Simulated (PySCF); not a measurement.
## (ClGe)4NH6 adamantane: computed shieldings and shifts

(ClGe)4NH6 adamantane, Cl4Ge4H6N6, point group C1.

Cartesian coordinates in Å; atom numbers follow the order of the lines, from 1:
```xyz
20

Ge   -1.7494   -0.0179   -0.7688
Cl   -3.7201   -0.0504   -1.5877
N    -0.4707    0.1539   -2.0780
Ge    1.2354    0.1542   -1.4202
Cl    2.7385    0.3348   -2.9263
N     1.4611   -1.4262   -0.5114
Ge    0.2899   -1.5931    0.8908
Cl    0.6254   -3.4023    1.9736
N    -1.3941   -1.5651    0.1518
N     0.4783   -0.1369    1.9917
Ge    0.1349    1.4566    1.1177
Cl    0.2515    3.0436    2.5445
N    -1.5374    1.4155    0.3540
N     1.3308    1.5947   -0.2617
H    -0.6362    0.9663   -2.6737
H     2.4347   -1.6195   -0.2801
H    -1.5939   -2.4023   -0.3967
H     0.0006   -0.2355    2.8872
H    -2.2906    1.5342    1.0308
H     2.2737    1.8095    0.0618
```

GIAO calculations in PySCF on the PBE0-D3(BJ)/def2-SVP structure: isolated species, non-relativistic, equivalent atoms averaged; basis pcSseg-1 (pcSseg-2 on Ge).

Problem. Give the isotropic shieldings (ppm) with PBE0.

Solution. 
```
                  atoms                            environment   PBE0
       Ge1/Ge4/Ge7/Ge11            germanium bonded to Cl, 3 N   1262
       Cl2/Cl5/Cl8/Cl12                  chlorine bonded to Ge    878
   N3/N6/N9/N10/N13/N14             nitrogen bonded to 2 Ge, H  178.8
H15/H16/H17/H18/H19/H20  hydrogen on a nitrogen bonded to 2 Ge  29.64
     HOMO–LUMO gap (eV)                                      –   6.24
```

Problem. And the chemical shifts, against references computed in the same way?

Solution. 
```csv
atoms,"nucleus, reference",PBE0
Cl2/Cl5/Cl8/Cl12,"35Cl, HCl",65
N3/N6/N9/N10/N13/N14,"15N, NH3",86.9
H15/H16/H17/H18/H19/H20,"1H, TMS",1.63
```

Relativistic effects, spin–orbit coupling among them, are left out; they matter for Ge and for the light atoms bonded to it. The averaged N atoms aren't alike in the static structure (σ from 170 to 187 ppm); the average presumes fast exchange among these sites. Experimental scales use liquid or dissolved standards, which lie at an offset from isolated NH3 (liquid NH3: subtract about 20 ppm).

The PBE0/pcSseg-1 Ge:pcSseg-2 NMR shielding run behind this (20 atoms in its input) took 4.4 min on 2 threads of Intel Xeon Platinum 8488C, with a peak memory of 5.2 GiB. The host was shared, so the time is rough.
